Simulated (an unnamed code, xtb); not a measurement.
Final energies of B2Cl4, multiplicity 1 in kcal/mol relative to the start "three ligands on one centre, atom B1", each level at its own relaxed geometry (xtb for GFN2-xTB, else the unnamed code in def2-TZVP; the unnamed code runs restricted). Saddle points were followed down their imaginary modes. A star marks a level that ends at another structure (bonds, symmetry or shape) than B3LYP (VWN5)-D3(BJ). An optimiser finds the nearest stationary point, so a lower structure may exist.

The structure taken as zero, at B3LYP (VWN5)-D3(BJ)/def2-TZVP:

```xyz
6

B     -0.7339     0.0000    -0.4081
B      0.7338     0.0000     0.4083
Cl     2.2363     0.0000    -0.4886
Cl    -1.5005     1.5140    -0.8348
Cl    -1.5005    -1.5140    -0.8348
Cl     0.7648     0.0000     2.1579
```
Charge 0, spin multiplicity 1.

Some of these ends are very flat (a mode under 20 cm⁻¹), so their symmetry is not resolved and earns no star.

```json
[
 {"start": "two intended bridges, planar ring", "ends at B3LYP (VWN5)-D3(BJ) as": "complex of BCl3 + BCl (closest contact B···B 3.1 Å) (Cs)", "GFN2-xTB": "68.3*", "B3LYP (VWN5)-D3(BJ)": "63.6"},
 {"start": "three ligands on one centre, atom B1", "ends at B3LYP (VWN5)-D3(BJ) as": "three-dimensional, 5 bonds (2 B with 3 neighbours, 4 Cl with 1 neighbour) ClB(Cl)B(Cl)Cl (D2d)", "GFN2-xTB": "0.0", "B3LYP (VWN5)-D3(BJ)": "0.0"}
]
```

* two intended bridges, planar ring, GFN2-xTB: network as at the start; three-dimensional, 6 bonds (2 B with 3 neighbours, 2 Cl with 1 neighbour, 2 Cl with 2 neighbours) (C2h).

two intended bridges, planar ring at B3LYP (VWN5)-D3(BJ): Distances between the pieces and their soft modes are only loosely converged.

These singlets are restricted; the higher structures may have open shells.
